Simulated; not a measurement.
Species: Cr+. Configuration: [Ne] 3s2 3p5.75 3d5 4s0.25 (fractional occupations, a model configuration).

Calculated with a radial shooting solver on a logarithmic mesh with Libxc functionals: non-relativistic Kohn-Sham, PBEsol, spin-polarised, spherical densities, point nucleus; open shells are filled with parallel spins first.

Energy parts (eV):
total: -28369.302
kinetic: 28343.101
electron-nucleus: -67274.703
Hartree: 11848.406
exchange-correlation: -1286.106

Orbitals (lengths in bohr, moments of r in powers of bohr):
| orbital | occ. | eigenvalue (eV) | <r^4> | <r^2> | <1/r> |
|---|---|---|---|---|---|
| 1s up | 1 | -5835.636 | 0.00007826 | 0.005534 | 23.50 |
| 1s down | 1 | -5835.542 | 0.00007826 | 0.005534 | 23.51 |
| 2s up | 1 | -665.1797 | 0.01887 | 0.1038 | 4.970 |
| 2s down | 1 | -663.2665 | 0.01868 | 0.1034 | 4.980 |
| 2p up | 3 | -566.6059 | 0.01443 | 0.08404 | 4.919 |
| 2p down | 3 | -565.1065 | 0.01425 | 0.08359 | 4.927 |
| 3s up | 1 | -81.9715 | 1.498 | 0.9578 | 1.548 |
| 3s down | 1 | -76.9548 | 1.521 | 0.9634 | 1.542 |
| 3p up | 3 | -54.6653 | 2.171 | 1.107 | 1.421 |
| 3p down | 2.75 | -49.7032 | 2.246 | 1.120 | 1.413 |
| 3d up | 5 | -12.2604 | 14.77 | 2.334 | 1.033 |
| 3d down | 0 | -7.7251 | 24.73 | 2.855 | 0.9825 |
| 4s up | 0.25 | -10.6669 | 163.9 | 10.10 | 0.4385 |
| 4p up | 0 | -6.4780 | 439.8 | 16.31 | 0.3430 |

The highest occupied level is 4s up at -10.667 eV. Virial ratio -V/T = 2.00092. Summed over all electrons, <r^2> = 23.24 bohr^2, which gives a Langevin (diamagnetic) susceptibility term of -18.4 x 10^-6 cm^3/mol. The electron density at the nucleus is 9303 e/bohr^3. The spin density at the nucleus is 0.122 e/bohr^3 (1s -0.097, 2s -1.486, 3s 0.556, 4s 1.149), a Fermi contact field of 6.41 T. Spin moment in Bohr magnetons: 5.5. The density falls to 0.001 e/bohr^3 at r = 3.65 bohr.

Time and hardware: the run behind this needed 0.12 s of wall time on one thread (processor not recorded).
